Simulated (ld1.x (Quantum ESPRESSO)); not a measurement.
**PBE ultrasoft dataset for osmium (Os), scalar-relativistic all-electron reference.**

```
Element                 : osmium
Generator               : ld1.x (Quantum ESPRESSO) 7.5
Type                    : ultrasoft
Functional              : PBE
Relativity              : scalar-relativistic
Frozen core             : [Kr] 4d10 4f14
Valence charge          : 16
Reference configuration : 5s2 5p6 5d7 6s1 6p0
Partial waves           : 5s (bound): rcut 1.60, rcutus 1.85 bohr; 6s (bound): rcut 1.60, rcutus 1.85 bohr; 5p (bound): rcut 1.90, rcutus 2.20 bohr; 6p (bound, empty): rcut 1.90, rcutus 2.20 bohr; 5d (bound): rcut 1.90, rcutus 2.00 bohr; 5d channel at 0.8 Ry: rcut 1.90, rcutus 2.00 bohr
Local potential         : all-electron potential smoothed inside 1.90 bohr (lloc = -1)
Core correction         : none
Augmentation charge     : built from norm-conserving waves at rcut, not smoothed further
```

All-electron outer shells of the reference configuration (PBE, scalar-relativistic, ld1.x):

```json
{"shell": "4d", "level (eV)": "-270.42", "outermost node (bohr)": "0.21", "outermost maximum (bohr)": "0.44"}
{"shell": "5s", "level (eV)": "-89.19", "outermost node (bohr)": "0.51", "outermost maximum (bohr)": "0.91"}
{"shell": "4f", "level (eV)": "-49.54", "outermost node (bohr)": "–", "outermost maximum (bohr)": "0.40"}
{"shell": "5p", "level (eV)": "-48.63", "outermost node (bohr)": "0.55", "outermost maximum (bohr)": "1.03"}
{"shell": "6s", "level (eV)": "-5.43", "outermost node (bohr)": "1.21", "outermost maximum (bohr)": "2.54"}
{"shell": "5d", "level (eV)": "-4.70", "outermost node (bohr)": "0.60", "outermost maximum (bohr)": "1.38"}
{"shell": "6p", "level (eV)": "-0.99", "outermost node (bohr)": "1.45", "outermost maximum (bohr)": "3.79"}
```

(1) Does the generator finish with these settings?

Answers

(1) No. ld1.x (Quantum ESPRESSO) 7.5 stopped with "run_pseudo: Errors in PS-KS equation": the pseudo-atom solver did not find the valence states with the expected number of nodes, which is the usual sign of a ghost state. Before that it printed "Warning: n=1, l=0 expected 0 nodes, found 1".

Cost: the run behind this lasted 0.66 s of wall time on one thread (processor not recorded).
